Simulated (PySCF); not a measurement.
**AcOCl at several levels of theory**

Computed with PySCF 2.14.0 (density fitting, no spin-orbit coupling) at the geometry relaxed with PBE0:

```xyz
3
AcOCl (singlet)
Ac    0.2100    0.0000   -0.3776
O     1.8184    0.0000    0.7269
Cl   -2.1395    0.0000    1.0060
```

```tsv
level	basis	state	HOMO (eV)	gap (eV)	charge on Ac1 (e)	population of f-type functions on Ac1 (core shells left out)	dipole about the centre of mass (D)	largest force component (eV/Å)
PBE0	Ac Stuttgart RSC 1997 with ECP60, O def2-SVP, Cl def2-SVP	singlet	-6.60	4.28	0.78	0.49	8.03	0.01
r2SCAN	the same	singlet	-5.44	3.03	0.78	0.50	7.90	0.32
PBE0	Ac Stuttgart RSC 1997 with ECP60, O def2-TZVP, Cl def2-TZVP	singlet	-6.56	4.26	1.09	0.44	8.01	0.32
```

Charges are Mulliken's, which hang on the basis. The relaxation used the grid (50, 194), these runs (75, 302) or, all-electron (x2c bases, spin-free X2C Hamiltonian), (99, 590).

Question: What does M06-L with Ac Stuttgart RSC 1997 with ECP60, O def2-SVP, Cl def2-SVP give here?

Answer: state singlet, HOMO (eV) -5.15, gap (eV) 3.14, charge on Ac1 (e) 0.92, population of f-type functions on Ac1 (core shells left out) 0.49, dipole about the centre of mass (D) 8.02, largest force component (eV/Å) 0.40. Time: 6.7 s on 2 threads of AMD EPYC 9R45 96-Core Processor (Zen 5), on a shared host, from an already converged density.

In the first row's basis the gap widens with exact exchange: 3.0 to 3.1 eV for r2SCAN, M06-L (none); 4.3 eV for PBE0 (a fixed share).
